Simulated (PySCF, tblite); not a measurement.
Isomers of C7H8FO (doublet state). Computed with GFN2-xTB (tblite): harmonic, unscaled wavenumbers at the GFN2-xTB geometry, gas phase. Against measured fundamentals such values can be off by several per cent, at times by over 20. One conformer each. Open shells enter through the occupations alone, without spin polarisation, and single modes of such species can be off by tens of per cent.

Electronic energies: B3LYP/pcH-1 single points on the GFN2-xTB geometries (PySCF, gas phase).

| SMILES | electronic energy, lowest = 0 (kcal/mol) |
| --- | --- |
| C=CC(=[C]OCF)C=C | 9.5 |
| C=CC(C=C)=CO[CH]F | 0.0 |
| [H]/[C]=C\C(C=C)=C/OCF | 12.2 |

Question: How do GFN2-xTB zero-point energies change the relative energies?

Answer: 
| SMILES | ZPE (kcal/mol) | of it from modes above 1550 cm⁻¹ | electronic (kcal/mol) | with ZPE, lowest = 0 (kcal/mol) | lowest mode (cm⁻¹) | rings |
| --- | --- | --- | --- | --- | --- | --- |
| C=CC(C=C)=CO[CH]F | 79.2 | 40.0 | 0.0 | 0.0 | 62 | 0 |
| C=CC(=[C]OCF)C=C | 79.4 | 42.0 | 9.5 | 9.7 | 45 | 0 |
| [H]/[C]=C\C(C=C)=C/OCF | 78.6 | 41.9 | 12.2 | 11.7 | 34 | 0 |

The zero-point energies span 0.8 kcal/mol, from `[H]/[C]=C\C(C=C)=C/OCF` to `C=CC(=[C]OCF)C=C`. The order is unchanged.

Question: And how do the electronic energies of GFN2-xTB itself compare?

Answer: `C=CC(C=C)=CO[CH]F` 0.0; `C=CC(=[C]OCF)C=C` 17.0; `[H]/[C]=C\C(C=C)=C/OCF` 21.4 kcal/mol, lowest = 0. Against the energies above, taken from the same isomer `C=CC(C=C)=CO[CH]F`, the largest difference is 9.2 kcal/mol.

Question: What do entropy and thermal enthalpy add at 298.15 K and 1 bar (rigid rotor, harmonic oscillator, one conformer each)?

Answer: 
```csv
SMILES,point group,symmetry number,S (cal/(mol K)),H − H(0) (kcal/mol),ZPE + H − H(0) − TS (kcal/mol)
C=CC(C=C)=CO[CH]F,C1,1,98.9,6.85,56.5
C=CC(=[C]OCF)C=C,C1,1,102.6,7.04,55.8
[H]/[C]=C\C(C=C)=C/OCF,C1,1,102.0,7.02,55.2
```

S holds R ln(2S + 1) for the spin.

Wall time of the runs with 17 atoms in the input: PySCF (3 runs), 86 s to 1.8 min each. They ran on one thread of Arm Neoverse V2. The hosts were shared, so the times are rough.
